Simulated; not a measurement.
A set of 12 reactions (group exchange), with CCSD(T)/CBS values in kJ/mol:

```
                                                                                      reaction      ΔE
                                                      `CN(C)[Si]Cl` + CH₄ → `C[Si]N(C)C` + HCl   151.4
                                     `CCO[SiH2]N` + `c1cc[nH]c1` → `Cc1ccc[nH]1` + `CO[SiH2]N`     1.2
                                             `[AlH2][Se][SiH3]` + `CF` → `FC[Se][AlH2]` + SiH₄   106.0
                `O[SiH2]O[SiH](Cl)Cl` + `[SiH3][GaH2]` → `O[SiH2][GaH][SiH3]` + `O[SiH](Cl)Cl`   120.6
                             `[F][Sc]([Cl])[O][SiH3]` + CH₄ → `[CH3][Sc]([Cl])[O][SiH3]` + H–F   240.8
                                  `O[SiH2]O[SiH](Cl)Cl` + CH₃OH → `O[SiH2]O` + `CO[SiH](Cl)Cl`    11.8
                                                 `CCCCCC(C)(C)C` + CH₄ → `CCCCC(C)(C)C` + `CC`     5.9
                                                 `C[CH2][AlH2]` + `CCSC` → `CCCSCC` + `[AlH3]`    21.6
`[OH][Zr]([Cl])([Cl])[Cl]` + `Ic1cccc2ccccc12` → `[Cl][Zr]([Cl])([Cl])[I]` + `Oc1cccc2ccccc12`    14.5
                             `FB([SiH3])C[SiH3]` + `F/C=C\I` → `[SiH3]/C=C/I` + `FB(F)C[SiH3]`  -268.6
                      `[F][Al]([SH])[Br]` + `N/C=C(\N)F` → `[NH2][Al]([F])[Br]` + `N/C=C(/F)S`    17.4
                                                         `CCB(F)F` + `C=C` → `C=CB(F)F` + `CC`   -16.1
```

Program: an electronic-structure code. Geometries: PBE0-D4/def2-TZVP. ΔE: electronic, gas phase. CCSD(T)/CBS adds triple-zeta CCSD(T) − MP2 to the extrapolated MP2 energy (def2 sets, frozen cores). This one scheme is used for every species. Double bonds are as drawn, so ΔE can hold a change between cis and trans. DFT in def2-TZVPP. B3LYP here is the variant with VWN-RPA as its local correlation; programs differ in this. Elements past krypton have def2 core potentials. For Br, Ga, I, Sc, Se, Zr outer-core shells are correlated without core-valence functions, which leaves a few kJ/mol of doubt a bond. Scalar relativity is left out up to krypton. Each species was taken in one conformer, which may not be the lowest. Close contacts that the SMILES don't draw, and that count in the energies: Al···F 2.01 Å in `FC[Se][AlH2]`.

Question: Give the mean, mean absolute and largest difference (level minus CCSD(T)/CBS, kJ/mol) for: r2SCAN-D4, PBE0-D4, B3LYP-D4, r2SCAN, B3LYP, HF/def2-TZVPP, SCS-MP2/def2-TZVPP, CCSD/def2-TZVPP, CCSD(T)/def2-TZVPP, HF/def2-QZVPP, MP2/def2-QZVPP, SCS-MP2/def2-QZVPP, HF/CBS(def2), MP2/CBS(def2). (An estimate is asked.)

Answer: the program gave:
```json
{"level": "r2SCAN-D4", "mean": "1.0", "mean absolute": "5.9", "largest": "19.4"}
{"level": "PBE0-D4", "mean": "0.3", "mean absolute": "6.9", "largest": "17.8"}
{"level": "B3LYP-D4", "mean": "1.9", "mean absolute": "4.7", "largest": "17.1"}
{"level": "r2SCAN", "mean": "0.9", "mean absolute": "6.6", "largest": "20.5"}
{"level": "B3LYP", "mean": "1.2", "mean absolute": "7.1", "largest": "21.9"}
{"level": "HF/def2-TZVPP", "mean": "3.1", "mean absolute": "10.7", "largest": "26.7"}
{"level": "SCS-MP2/def2-TZVPP", "mean": "0.7", "mean absolute": "4.4", "largest": "12.5"}
{"level": "CCSD/def2-TZVPP", "mean": "0.4", "mean absolute": "2.2", "largest": "7.7"}
{"level": "CCSD(T)/def2-TZVPP", "mean": "-0.1", "mean absolute": "2.3", "largest": "7.5"}
{"level": "HF/def2-QZVPP", "mean": "3.2", "mean absolute": "10.9", "largest": "29.7"}
{"level": "MP2/def2-QZVPP", "mean": "0.2", "mean absolute": "4.2", "largest": "-14.2"}
{"level": "SCS-MP2/def2-QZVPP", "mean": "0.8", "mean absolute": "4.2", "largest": "10.8"}
{"level": "HF/CBS(def2)", "mean": "3.2", "mean absolute": "10.9", "largest": "30.1"}
{"level": "MP2/CBS(def2)", "mean": "0.2", "mean absolute": "4.1", "largest": "-14.6"}
```

The largest T1 diagnostic in the set is 0.016, for `[OH][Zr]([Cl])([Cl])[Cl]` (customary mark 0.02).

CCSD(T)/CBS is a level of theory with its own doubt, and the functionals carry their triple-zeta basis error, so these figures describe this set and don't rank the functionals.

Wall-clock times of runs on species here (2 to 29 atoms): PBE0-D4/def2-TZVPP single point (44 runs), 0.15 to 30 s each on 2 to 6 threads, plus one NVIDIA H100 GPU for 7 of the runs; B3LYP-D4/def2-TZVPP single point (44 runs), 0.25 to 36 s each on 2 to 6 threads, plus one NVIDIA H100 GPU for 7 of the runs; CCSD(T)/def2-QZVPP single point (12 runs), 0.75 s to 4.8 min each on 2 threads, plus one NVIDIA H100 GPU for 4 of the runs; MP2/def2-QZVPP single point (32 runs), 4.9 to 46 s each on 2 to 6 threads, plus one NVIDIA H100 GPU for 8 of the runs; CCSD(T)/def2-TZVPP single point (44 runs), 0.25 s to 6.5 min each on 2 to 6 threads, plus one NVIDIA H100 GPU for 11 of the runs; PBE0-D4/def2-TZVP vibrational analysis (28 runs), 1.2 s to 3.5 min each on 2 to 4 threads, plus one NVIDIA H100 GPU for 2 of the runs. They ran on various AMD EPYC, Arm Neoverse and Intel Xeon processors (where recorded). Some hosts and some GPUs were shared, and the program was a development build.
